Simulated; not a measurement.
Nudged elastic band run: F₄GeH₃N

Input:

```yaml
crystal:
  periodic: [false, false, false]
  atoms:
    - { symbol: Ge, position_ang: [-0.537616, -0.752035, -0.259266] }
    - { symbol: F, position_ang: [0.988129, -1.606874, -0.111595] }
    - { symbol: F, position_ang: [-1.517221, -2.117984, -0.731037] }
    - { symbol: F, position_ang: [-1.409247, -0.348435, 1.209729] }
    - { symbol: F, position_ang: [-0.808676, 0.223213, -1.69315] }
    - { symbol: H, position_ang: [1.649094, 0.642524, 0.465039] }
    - { symbol: "N", position_ang: [0.677046, 0.949573, 0.326957] }
    - { symbol: H, position_ang: [0.313741, 1.344609, 1.204615] }
    - { symbol: H, position_ang: [0.644551, 1.665308, -0.411292] }
basis:
  gaussian: { orbitals: def2-SVP }
hamiltonian:
  xc: pbe
neb:
  order_check: false
  images: 7
  f_tol: 0.05
  max_iterations: 60
  spring: 50.0
  final_atoms:
    - { symbol: Ge, position_ang: [-0.78389504, -0.26584885, -0.25271417] }
    - { symbol: F, position_ang: [1.33101558, -1.38913751, 0.91041741] }
    - { symbol: F, position_ang: [-0.40004913, -1.52085676, -1.37216943] }
    - { symbol: F, position_ang: [-1.47113797, -0.81667694, 1.23061634] }
    - { symbol: F, position_ang: [-2.08557031, 0.59263474, -1.02777244] }
    - { symbol: H, position_ang: [1.44840874, -0.45189747, 0.69582484] }
    - { symbol: "N", position_ang: [0.63911934, 0.88974761, 0.02554122] }
    - { symbol: H, position_ang: [0.36536122, 1.65909878, 0.65277352] }
    - { symbol: H, position_ang: [0.95654856, 1.30283539, -0.86251728] }
  initial_path:
    images:
      - { positions_ang: [[-0.537616, -0.752035, -0.259266], [0.988129, -1.606874, -0.111595], [-1.517221, -2.117984, -0.731037], [-1.409247, -0.348435, 1.209729], [-0.808676, 0.223213, -1.69315], [1.649094, 0.642524, 0.465039], [0.677046, 0.949573, 0.326957], [0.313741, 1.344609, 1.204615], [0.644551, 1.665308, -0.411292]] }
      - { positions_ang: [[-0.59196247, -0.69734613, -0.24414257], [0.98830145, -1.5196113, 0.10050446], [-1.27699107, -2.02513116, -0.89306136], [-1.46568976, -0.5030371, 1.20558676], [-1.08996879, 0.28053559, -1.52177727], [1.57213555, 0.45315637, 0.49824654], [0.7133858, 0.96523766, 0.26864856], [0.3707328, 1.44562289, 1.08563893], [0.77985748, 1.60047219, -0.49964405]] }
      - { positions_ang: [[-0.64630894, -0.64265725, -0.22901914], [0.9884739, -1.4323486, 0.31260391], [-1.03676115, -1.93227832, -1.05508571], [-1.52213252, -0.65763921, 1.20144452], [-1.37126157, 0.33785818, -1.35040454], [1.4951771, 0.26378873, 0.53145407], [0.74972561, 0.98090232, 0.21034012], [0.4277246, 1.54663678, 0.96666287], [0.91516397, 1.53563638, -0.5879961]] }
      - { positions_ang: [[-0.70065541, -0.58796838, -0.21389571], [0.98864635, -1.3450859, 0.52470337], [-0.79653122, -1.83942548, -1.21711007], [-1.57857529, -0.81224131, 1.19730227], [-1.65255436, 0.39518078, -1.17903181], [1.41821865, 0.0744211, 0.56466161], [0.78606541, 0.99656697, 0.15203168], [0.48471641, 1.64765066, 0.8476868], [1.05047045, 1.47080057, -0.67634814]] }
      - { positions_ang: [[-0.75500188, -0.53327951, -0.19877229], [0.9888188, -1.25782321, 0.73680283], [-0.55630129, -1.74657264, -1.37913443], [-1.63501805, -0.96684342, 1.19316003], [-1.93384714, 0.45250337, -1.00765908], [1.3412602, -0.11494654, 0.59786914], [0.82240522, 1.01223163, 0.09372324], [0.54170821, 1.74866455, 0.72871074], [1.18577694, 1.40596476, -0.76470019]] }
      - { positions_ang: [[-0.76222517, -0.46642184, -0.21225776], [1.07436799, -1.29065178, 0.78020647], [-0.51723825, -1.69014367, -1.37739318], [-1.59404803, -0.9293018, 1.20252411], [-1.97177793, 0.48753621, -1.01268742], [1.36804734, -0.19918427, 0.62235807], [0.77658375, 0.98161063, 0.07667774], [0.49762146, 1.72627311, 0.70972643], [1.12846984, 1.38018242, -0.78915446]] }
      - { positions_ang: [[-0.76944846, -0.39956418, -0.22574323], [1.15991719, -1.32348036, 0.82361012], [-0.47817521, -1.6337147, -1.37565193], [-1.55307801, -0.89176018, 1.21188819], [-2.00970873, 0.52256906, -1.01771576], [1.39483447, -0.283422, 0.64684699], [0.73076228, 0.95098962, 0.05963223], [0.45353472, 1.70388167, 0.69074213], [1.07116275, 1.35440008, -0.81360874]] }
      - { positions_ang: [[-0.77667175, -0.33270652, -0.2392287], [1.24546638, -1.35630893, 0.86701376], [-0.43911217, -1.57728573, -1.37391068], [-1.51210799, -0.85421856, 1.22125227], [-2.04763952, 0.5576019, -1.0227441], [1.42162161, -0.36765974, 0.67133591], [0.68494081, 0.92036862, 0.04258673], [0.40944797, 1.68149022, 0.67175782], [1.01385566, 1.32861773, -0.83806301]] }
      - { positions_ang: [[-0.78389504, -0.26584885, -0.25271417], [1.33101558, -1.38913751, 0.91041741], [-0.40004913, -1.52085676, -1.37216943], [-1.47113797, -0.81667694, 1.23061634], [-2.08557031, 0.59263474, -1.02777244], [1.44840874, -0.45189747, 0.69582484], [0.63911934, 0.88974761, 0.02554122], [0.36536122, 1.65909878, 0.65277352], [0.95654856, 1.30283539, -0.86251728]] }
```

Command:

```bash
$ dft run input.yaml --threads 2 --pin off --max-ram 3072MiB --backend cpu --events-out ev --progress --plain --runs-dir out
```

Output, in part (warnings, iteration lines, the closing report on the highest movable image, with atoms numbered from 0):

```
NEB end point (image 0): max|allowed force component| = 5.970e-3 eV/Å (the criterion of neb.relax_end_points is 1.000e-2)
NEB end point (image 8): max|allowed force component| = 1.829e-2 eV/Å (the criterion of neb.relax_end_points is 1.000e-2)
NEB iter   1: max|band force component| = 9.209e0 eV/Å  barrier→ = 1.5651 eV  barrier← = 0.6513 eV  Δτ_max = 0.2000 Å  (248 SCF iters)
NEB iter   2: max|band force component| = 1.082e1 eV/Å  barrier→ = 1.1403 eV  barrier← = 0.2265 eV  Δτ_max = 0.2000 Å  (226 SCF iters)
NEB iter   3: max|band force component| = 3.590e0 eV/Å  barrier→ = 1.1417 eV  barrier← = 0.2278 eV  Δτ_max = 0.2000 Å  (215 SCF iters)
NEB iter   4: max|band force component| = 2.006e0 eV/Å  barrier→ = 1.0798 eV  barrier← = 0.1659 eV  Δτ_max = 0.1517 Å  (216 SCF iters)
NEB iter   5: max|band force component| = 7.283e-1 eV/Å  barrier→ = 1.0421 eV  barrier← = 0.1282 eV  Δτ_max = 0.1367 Å  (204 SCF iters)
NEB iter   6: max|band force component| = 4.309e-1 eV/Å  barrier→ = 1.0321 eV  barrier← = 0.1182 eV  CI = image 6  Δτ_max = 0.2000 Å  (205 SCF iters)
NEB iter   7: max|band force component| = 5.050e-1 eV/Å  barrier→ = 1.0069 eV  barrier← = 0.0930 eV  CI = image 6  Δτ_max = 0.1006 Å  (205 SCF iters)
NEB iter   8: max|band force component| = 2.618e-1 eV/Å  barrier→ = 0.9962 eV  barrier← = 0.0823 eV  CI = image 6  Δτ_max = 0.1007 Å  (198 SCF iters)
NEB iter   9: max|band force component| = 1.478e-1 eV/Å  barrier→ = 0.9921 eV  barrier← = 0.0783 eV  CI = image 6  Δτ_max = 0.0471 Å  (201 SCF iters)
NEB iter  10: max|band force component| = 1.061e-1 eV/Å  barrier→ = 0.9920 eV  barrier← = 0.0781 eV  CI = image 6  Δτ_max = 0.0170 Å  (205 SCF iters)
NEB iter  11: max|band force component| = 3.279e-2 eV/Å  barrier→ = 0.9917 eV  barrier← = 0.0779 eV  CI = image 6  Δτ_max = 0.0000 Å  (408 SCF iters)
Total energy: -68890.63821262 eV, -2531.6842585619 hartree
Atom 0 at    -0.671555    -0.425556    -0.168212 Å, force     0.001844    -0.023453    -0.004537 eV/Å
Atom 1 at     1.029820    -1.277196     0.780643 Å, force     0.006014     0.013965    -0.002486 eV/Å
Atom 2 at    -0.403805    -1.604602    -1.408816 Å, force    -0.005218     0.003907    -0.000123 eV/Å
Atom 3 at    -1.536589    -0.869254     1.265484 Å, force     0.001744     0.003228    -0.001238 eV/Å
Atom 4 at    -1.898523     0.545359    -0.957766 Å, force     0.004672     0.000741     0.004797 eV/Å
Atom 5 at     1.299911    -0.201411     0.587989 Å, force    -0.028991     0.007750    -0.015760 eV/Å
Atom 6 at     0.719018     0.886463     0.059502 Å, force     0.017411    -0.011356     0.026465 eV/Å
Atom 7 at     0.427698     1.658090     0.675861 Å, force    -0.001573     0.007611    -0.007358 eV/Å
Atom 8 at     1.033827     1.288007    -0.834685 Å, force     0.004096    -0.002392     0.000241 eV/Å
Dipole moment:     0.556801     0.804450     0.022564 e Å
```

It converged. Another band between the same ends (7 images) ends at a top of the same energy, where a vibrational analysis finds 1 clearly imaginary mode. The orbitals stay closed-shell, which can raise the energy where a bond breaks towards radicals; this wasn't checked here.

Final band (atoms are numbered from 1 in the order of the input):

```tsv
image	path coordinate (Å)	energy (eV)	Ge1–F2 (Å)	H6–N7 (Å)	F2–H6 (Å)
0	0.00	0.00	1.76	1.03	2.41
1	0.60	0.01	1.76	1.03	2.43
2	1.20	0.12	1.77	1.03	2.34
3	1.79	0.25	1.77	1.03	2.29
4	2.39	0.31	1.78	1.03	2.24
5	2.99	0.47	1.84	1.05	1.75
6	3.59	0.99	2.13	1.34	1.13
7	3.89	0.94	2.35	1.56	1.00
8	4.18	0.91	2.66	1.70	0.97
```

The run took 3.2 min on 2 threads of Intel(R) Xeon(R) Platinum 8175M CPU @ 2.50GHz (Skylake/Cascade Lake), with other jobs on the host, peak memory 0.19 GiB.
